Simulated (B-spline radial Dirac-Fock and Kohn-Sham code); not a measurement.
**Md³⁺: non-radiative channels of the 4s vacancy**

System: Md³⁺, configuration [Rn] 5f10 7s2 (not the ground configuration).

These are calculated numbers from a radial finite-basis atomic code; the model is independent-particle rates on relativistic LDA orbitals of the hole state (multipoles up to L = 3, Coulomb Auger matrix elements, transition energies from Dirac-Fock). Kinetic energies are configuration averages from the vacuum level; the two-hole energies are estimated from single-hole states.

```csv
transition,kinetic energy (eV),width (meV),share (%)
N1-N3O1,39.77,766,6.0
N1-N2O6,125.0,878,6.9
N1-N3O2,126.4,968,7.6
N1-N2O7,127.6,962,7.5
N1-N3O3,232.1,694,5.4
N1-N3O4,361.4,566,4.4
N1-N3O5,377.6,701,5.5
N1-N5O1,428.7,477,3.7
N1-N6O1,850.0,416,3.3
N1-N7O1,869.0,535,4.2
```

Coster-Kronig rates are the weakest part of this model and often come out 1.5 to 2.5 times too large. The listed channels hold 55 % of the non-radiative rate. Summed by principal shells, of 12.8 eV in all: NNO 73.4 %, NNP 11.8 %, NNN 8.9 %, NOO 4.1 %, NNQ 0.9 %, NOP 0.8 %.
